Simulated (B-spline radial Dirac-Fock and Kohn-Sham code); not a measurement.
# The N4-O23O23 Auger spectrum of Bh²⁺

System: bohrium as Bh²⁺ in the configuration [Rn] 5f14 6d4 7s1 (predicted ground configuration).

Input file task.json (cfg lists n, l and occupation; rrms is the nuclear radius in fm):

```json
{"items": [{
  "Z": 107,
  "q": 2,
  "cfg": [[1, 0, 2], [2, 0, 2], [2, 1, 6], [3, 0, 2], [3, 1, 6], [3, 2, 10], [4, 0, 2], [4, 1, 6], [4, 2, 10], [4, 3, 14], [5, 0, 2], [5, 1, 6], [5, 2, 10], [5, 3, 14], [6, 0, 2], [6, 1, 6], [6, 2, 4], [7, 0, 1]],
  "A": 270,
  "rrms": 5.9733,
  "do": ["binding", "quiet", "double"]
}]}
```

Command: `python xray_run.py task.json out`

Calculated with a B-spline atomic structure program, using ΔSCF Dirac-Fock with Breit, self-energy and vacuum polarisation, finite nucleus, configuration average. The two-hole levels come from diagonalising the Coulomb interaction among the jj configurations; intensities are independent-particle Coulomb rates. Kinetic energies are from the vacuum level. Correlation and solid-state effects are left out. Open outer shells are spectators and are not coupled to the holes.

```tsv
kinetic energy (eV)	J	leading jj holes (weight)	leading LS term (weight)
272.8	0	O2O2 (1.00)	³P0 (0.65)
427.3	2	O2O3 (1.00)	¹D2 (0.68)
430.7	1	O2O3 (1.00)	³P1 (1.00)
575.1	0	O3O3 (1.00)	¹S0 (0.65)
582.1	2	O3O3 (1.00)	³P2 (0.68)
```

The intensity is shared as follows: 427.3 eV 50.0 %, 272.8 eV 33.4 %, 582.1 eV 11.6 %, 430.7 eV 3.3 %, 575.1 eV 1.7 %.

The strongest line, by its leading LS label ¹D2, lies at 427.3 eV. The mean weight of the leading component is 1.00 in jj and 0.73 in LS coupling, so jj labels describe these levels better.

Run: 84 s of CPU time on 1 thread of Intel(R) Xeon(R) Platinum 8375C CPU @ 2.90GHz (shared host), peak memory 0.70 GiB.
